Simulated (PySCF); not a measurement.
A GIAO shielding run with PySCF (density fitting, non-relativistic, gas phase) on SMILES CC[SiH2]C/C=C(/F)[SiH3], C5H13FSi2:

```
$ OMP_NUM_THREADS=1 python probes_run.py task.json out

{"job": {"kind": "nmr", "xc": "PBE0", "basis": "pcSseg-1"}, "charge": 0, "multiplicity": 1}
C     -2.756865     0.430945    -1.405517
C     -1.354905     0.353801    -0.811172
Si    -1.350000     0.237909     1.085257
C      0.463384     0.070017     1.684875
C      1.085889    -1.156277     1.138950
C      2.021560    -1.165828     0.196553
F      2.451729    -2.394615    -0.237670
Si     2.892920     0.279680    -0.656343
H     -2.717136     0.490778    -2.491891
H     -3.282332     1.308204    -1.035615
H     -3.336761    -0.448025    -1.134971
H     -0.787798     1.231068    -1.129030
H     -0.837863    -0.511826    -1.230572
H     -1.925420     1.445986     1.691671
H     -2.118373    -0.932397     1.531108
H      1.037355     0.947413     1.388194
H      0.461376     0.023234     2.773720
H      0.711252    -2.097154     1.524818
H      1.911670     1.089214    -1.385802
H      3.550365     1.108646     0.358771
H      3.871033    -0.293831    -1.575955
```

Hardware: 1 thread of an Arm Neoverse N1, shared host. The job also computes population analyses, field gradients.

**Question.** How large is the calculation?

**Answer.** 80 electrons, 215 basis functions and 1160 auxiliary functions.

**Question.** How long does it take, and how much memory does it need?

**Answer.** 81 s of wall time, with 14 SCF cycles and 5 response iterations; peak memory 0.88 GiB. Times on a shared host scatter by some tens of per cent.
